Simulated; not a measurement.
Input (RI-MP2/def2-TZVPPD):
A basis named .json is the Basis Set Exchange file of that set.

Input:
```yaml
crystal:
  periodic: [false, false, false]
  atoms:
    - {symbol: Sn, position_ang: [-0.00000000, -0.00000000, -0.03464737]}
    - {symbol: H, position_ang: [0.00000000, 0.00000000, 1.73236848]}
basis:
  gaussian:
    orbitals: def2-TZVPPD.json
    fitting: {mean_field: def2-universal-jkfit, correlation: def2-TZVPPD-RIFIT.json}
total_charge: 1
magnetization: {spin_polarized: false}
correlation: {method: mp2, electrons: outside_noble_gas}
```

Output:

```
Functional definition: HF
integrals: 0.01 GiB planned
236 factors; integrals over basis functions are off by at most 1.2e0 eV
239 factors; integrals over basis functions are off by at most 7.2e-1 eV
mean field: 0.09 GiB planned
mean field evaluation 1: about -5813.4356 eV, gradient 1.0e1 eV
mean field evaluation 2: about -5813.8422 eV, gradient 4.1e0 eV
mean field evaluation 4: about -5813.8769 eV, gradient 2.1e-1 eV
mean field -5813.87715250 eV, -213.6560445667 hartree, gradient 8.2e-7 eV, S^2 0.000000; 0 other end points of the search recorded, 0 dependent functions left out
9 core orbitals not correlated
reference -5813.87715250 eV, -213.6560445667 hartree; 2, 2 occupied and 62, 62 virtual orbitals, 239 factors
second order -1.60344623 eV of doubles, -0.00000000 eV of singles
Total energy: -5815.48059873 eV, -213.7149701289 hartree
```
